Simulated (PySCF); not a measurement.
**Finite-field polarisability of Ag⁺ (silver, charge +1)**

[Kr] 4d10, closed-shell 1S. All numbers are calculated (PySCF 2.14, scalar relativity by spin-free X2C-1e, in ANO-RCC-VTZP (7s6p4d2f1g, 68 functions)). Frozen: [Kr]. Energy changes in a uniform field (μhartree):

| axis | F (au) | HF | MP2 | CCSD | CCSD(T) |
| --- | --- | --- | --- | --- | --- |
| x | 0.0051 | -100.202 | -110.337 | -107.607 | -109.101 |
| x | 0.0102 | -400.940 | -441.539 | -430.607 | -436.598 |

**Question.** Derive α along x at CCSD(T) from the two fields.

**Answer.** With ΔE = −αF²/2 − γF⁴/24, α = −(16 ΔE(F) − ΔE(2F))/(6F²) = 8.388 bohr³.

**Question.** And the mean polarisability at each level?

**Answer.** HF 7.704, MP2 8.483, CCSD 8.273, CCSD(T) 8.388 bohr³.

The basis has no added diffuse functions, which lowers α.
